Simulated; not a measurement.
CH5ClNNbO (`[CH3][Nb](=[NH])([OH])[Cl]`) at its PBE0-D4/def2-TZVP geometry, where that method's forces vanish. Total charge 0; spin multiplicity 1. Nb takes the def2 core potential.

```xyz
10

C    -0.2987    1.0143   -1.0459
Nb    0.2671   -0.2499    0.5909
N    -1.2655   -0.7374    1.2453
O     1.0949   -1.7897   -0.1502
Cl    1.5020    1.0017    2.0938
H    -0.9548    0.5012   -1.7527
H    -0.8369    1.8826   -0.6513
H     0.5971    1.3625   -1.5733
H    -2.1124   -1.0843    1.6694
H     2.0071   -1.9010   -0.4260
```

Q: What forces (eV/Å) does ωB97M-V/def2-TZVPP give on these atoms? (Best estimate.)

A: The calculation gave: 
```
C1   0.005  0.061 -0.066
Nb2 -0.391 -0.132  0.099
N3   0.188  0.050 -0.070
O4   0.101 -0.050 -0.034
Cl5  0.085  0.077  0.072
H6   0.053  0.049  0.046
H7   0.044 -0.057 -0.047
H8  -0.084 -0.009  0.021
H9   0.036  0.016 -0.019
H10 -0.037 -0.005 -0.003
```

Wall-clock times of runs on this molecule (10 atoms): PBE0-D4/def2-TZVPP single point, 2.8 s; B97M-V/def2-TZVPP single point, 5.5 s; PBE0-D4/def2-TZVP relaxation, 32 s; PBE0-D4/def2-TZVP vibrational analysis, 2.1 min. They ran on 4 threads (processor not recorded). The program was a development build.
